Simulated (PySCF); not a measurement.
**Structure and norm of the vector part βᵢ = ⅓ Σⱼ (βᵢⱼⱼ + βⱼᵢⱼ + βⱼⱼᵢ) of the static first hyperpolarisability**

Theory: quadratic response CAM-B3LYP/aug-cc-pVDZ first hyperpolarisability, Taylor convention, gas phase in PySCF. Geometry: PBE0-D3(BJ)/def2-SVP.

Each molecule in one low-energy conformer.

**Question.** How does the norm of the vector part βᵢ = ⅓ Σⱼ (βᵢⱼⱼ + βⱼᵢⱼ + βⱼⱼᵢ) of the static first hyperpolarisability change along this series?
- C#Cc1cccc2c1C=C2 (H replaced by ethynyl)
- Fc1cccc2c1C=C2 (H replaced by F)
- COc1cccc2c1C=C2 (H replaced by OCH3)

**Answer.** 
| molecule | static β vector norm (au) | static β HRS (au) | S1 (eV) |
| --- | --- | --- | --- |
| C#Cc1cccc2c1C=C2 | 78 | 34 | 2.98 |
| Fc1cccc2c1C=C2 | 243 | 92 | 3.01 |
| COc1cccc2c1C=C2 | 374 | 141 | 2.89 |

The norm of the vector part βᵢ = ⅓ Σⱼ (βᵢⱼⱼ + βⱼᵢⱼ + βⱼⱼᵢ) of the static first hyperpolarisability is lowest for C#Cc1cccc2c1C=C2 and highest for COc1cccc2c1C=C2.

Run times: 3 timed runs behind this (inputs of 14 to 18 atoms) needed 58 s to 1.8 min of wall time each, on one thread of Arm Neoverse V1 or Arm Neoverse V2. The hosts were shared with other jobs.
